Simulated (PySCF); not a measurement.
Choosing a molecule for a target property.

Species are written as SMILES; each is one conformer at its optimised geometry, gas phase, non-relativistic unless stated. Electronic properties by PySCF.

Dipoles, sizes and rotational constants follow the conformer. The torsions of the flexible species, by atom-mapped SMILES:
- `[BH2:1][PH:2][SiH2:3][CH2:4][CH2:5][CH3:6]`: B1–P2–Si3–C4 177°, P2–Si3–C4–C5 172°, Si3–C4–C5–C6 62°

The conformers of `CC(C)C1CCCCC1` and `CC(=O)[C@@]12[C@@H]3[C@H]4[C@@H](C[C@@H]31)[C@]42F` aren't listed.

(1) Wanted: static isotropic polarisability above 90 au (CAM-B3LYP/def2-SVPD) and lowest triplet excitation (Tamm–Dancoff) above 7 eV (TDA CAM-B3LYP/def2-SVPD), at PBE0-D3(BJ)/def2-SVP geometries. Which candidate meets both?
A. `C[SiH]1C[SiH2]C1`
B. `CC(C)C1CCCCC1`
C. `C#[C][GeH2][C]#N`
D. `F[C@]12[C@H]3[C@@H]2[C@@H]2[C@H](C3)[C@@]21C(C)=O`
E. `BP[SiH2]CCC`

(2) Wanted: dipole moment below 0.6 D (CAM-B3LYP/def2-SVPD) and lowest singlet excitation above 5.4 eV (TDDFT CAM-B3LYP/def2-SVPD), at PBE0-D3(BJ)/def2-SVP geometries. Which candidate meets both?
A. `CC1[SiH2]C[SiH2]1`
B. `C#[C][GeH2][C]#N`
C. `BP[SiH2]CCC`
D. `C[SiH]1C[SiH2]C1`

Results:

(1) B. Computed values:
```csv
species,static isotropic polarisability,lowest triplet excitation (Tamm–Dancoff)
C#[C][GeH2][C]#N,64.5 au,4.96 eV
C[SiH]1C[SiH2]C1,87.3 au,6.42 eV
F[C@]12[C@H]3[C@@H]2[C@@H]2[C@H](C3)[C@@]21C(C)=O,94.7 au,4.04 eV
CC(C)C1CCCCC1,105.0 au,8.07 eV
BP[SiH2]CCC,110.5 au,3.51 eV
```

(2) A. Computed values:
```csv
species,dipole moment,lowest singlet excitation
CC1[SiH2]C[SiH2]1,0.50 D,6.35 eV
C[SiH]1C[SiH2]C1,0.72 D,6.64 eV
BP[SiH2]CCC,1.93 D,4.84 eV
C#[C][GeH2][C]#N,4.03 D,6.03 eV
```

Cost: 6 timed runs behind this (TDDFT CAM-B3LYP/def2-SVPD; inputs of 8 to 27 atoms) took 56 s to 24 min of wall time each (median 93 s), on 1 to 2 threads of various Arm Neoverse and Intel Xeon processors (where recorded). Some hosts were shared with other jobs.
